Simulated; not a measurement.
One change: `F[SiH2]C(Cl)Br` becomes `CBC(Cl)Br`.

PBE0-D4/def2-TZVP geometries, multiplicity 1. Each molecule was computed in one conformer, which needn't be the lowest.

Scalar relativity is left out up to krypton.

```tsv
property	`F[SiH2]C(Cl)Br`
HOMO energy (PBE/def2-TZVPP) / eV	-6.95
LUMO energy (PBE0/def2-TZVPP) / eV	-1.06
HOMO–LUMO gap (PBE/def2-TZVPP) / eV	4.89
size of the dipole moment (ωB97M-V/def2-TZVPP) / D	1.08
LUMO energy (ωB97M-V/def2-TZVPP) / eV	1.02
HOMO energy (ωB97M-V/def2-TZVPP) / eV	-10.48
```

What does the change do to each property? (Best estimate.)

The calculation gave: 
| property | `CBC(Cl)Br` | shift |
| --- | --- | --- |
| HOMO energy (PBE/def2-TZVPP) / eV | -6.95 | 0.00 |
| LUMO energy (PBE0/def2-TZVPP) / eV | -1.35 | -0.29 |
| HOMO–LUMO gap (PBE/def2-TZVPP) / eV | 4.63 | -0.26 |
| size of the dipole moment (ωB97M-V/def2-TZVPP) / D | 0.80 | -0.28 |
| LUMO energy (ωB97M-V/def2-TZVPP) / eV | 0.65 | -0.37 |
| HOMO energy (ωB97M-V/def2-TZVPP) / eV | -10.49 | -0.01 |

Dipoles are sizes alone; their direction can turn.

Spin–orbit coupling is left out; it splits and shifts lone-pair levels of the heavy atoms by tenths of an eV.

Positive LUMOs are unbound, so they and the gaps depend on the basis.

Wall times of runs on species here (8 to 10 atoms): PBE0-D4/def2-TZVPP single point (2 runs), 4.3 s each; wB97M-V/def2-TZVPP single point (2 runs), 15 to 16 s each; PBE0-D4/def2-TZVP relaxation (2 runs), 42 to 50 s each. They ran on 4 threads of Arm Neoverse V1. The hosts were shared, and the program was a development build.
